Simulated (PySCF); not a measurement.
Stepwise substitution at one centre (B H-OH). Gas-phase values, no solvent. One relaxed conformer stands for each flexible species; it need not be the lowest. That of B(OH)₃ is polar (dipole about 3 D), so it isn't the lowest, C3h one, whose dipole is zero by symmetry; its excitation may differ from that of the C3h form. Strings in code marks are SMILES.

The T1 excitation (TDA) from two functionals at the same geometries (PBE0-D4/def2-TZVP), both in PySCF: PBE-D3(BJ)/def2-TZVP and B3LYP-D3(BJ)/def2-TZVP. B3LYP has the VWN-RPA correlation part, as in Gaussian. Excitations are Tamm–Dancoff values on a coarser integration grid. The basis has no diffuse functions, so Rydberg states are missing or too high.

```
species                                                                     PBE-D3(BJ)/def2-TZVP (eV)  B3LYP-D3(BJ)/def2-TZVP (eV)
--------------------------------------------------------------------------  -------------------------  ---------------------------
1 of 3 H replaced by OH (`BO`)                                                                   5.49                         5.85
2 of 3 H replaced by OH (`OBO` (H–O–B–O torsion 0°, O–B–O–H torsion 180°))                       7.24                         7.68
3 of 3 H replaced by OH (`OB(O)O`)                                                               6.61                         7.29
```

Over these rows, drawn at random from the members with no instability flagged (it was tested for open shells, ions and some series alone), PBE minus B3LYP-D3(BJ): mean -0.49 eV, from -0.68 eV to -0.36 eV.
